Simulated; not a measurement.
Species: Ts I. Configuration: [Rn] 5f14 6d10 7s2 7p5 (a chosen configuration; the ground configuration is not known). Method: Dirac Kohn-Sham, XLYP, spin-unpolarised, spherical densities, point nucleus; open shells fill j = l - 1/2 first; computed with a radial shooting solver on a logarithmic mesh with Libxc functionals.

X-ray form factor f0, the Fourier transform of the density (f0(0) = 117):

sin(theta)/lambda (1/angstrom)  f0 (electrons)
0.05                                   115.276
0.1                                    110.965
0.15                                   105.550
0.2                                     99.941
0.25                                    94.506
0.3                                     89.382
0.4                                     80.213
0.5                                     72.421
0.6                                     65.789
0.8                                     55.179
1                                       47.223
1.25                                    39.958
1.5                                     34.660
2                                       26.875

Timing: the calculation behind this took 0.33 s of wall time on one thread of Arm Neoverse N1. The host was shared, so the time is rough.
